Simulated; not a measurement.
The numbers below are computed, except where a source is named.
Problem. Species: Pa76+. Configuration: [Ne] 3s2 3p3 (the NIST ground configuration). Code: a radial shooting solver on a logarithmic mesh with Libxc functionals. Model: Dirac Kohn-Sham, PBE, spin-unpolarised, spherical densities, point nucleus; open shells fill j = l - 1/2 first.

Spin-orbit splittings of the eigenvalues, e(l+1/2) - e(l-1/2), with zeta = 2 splitting/(2l+1) and mean radii in bohr:

| shell | occ. | splitting (eV) | zeta (eV) | <r> j=l-1/2 | <r> j=l+1/2 |
|---|---|---|---|---|---|
| 2p | 6 | ? | ? | 0.04611 | 0.05589 |
| 3p | 3 | 1003 | 668.4 | 0.1303 | 0.1450 |

Estimate the 2p splitting.

Solution. 3706 eV (zeta = 2471 eV).

Run time: the run behind this took 0.08 s on one thread (processor not recorded).
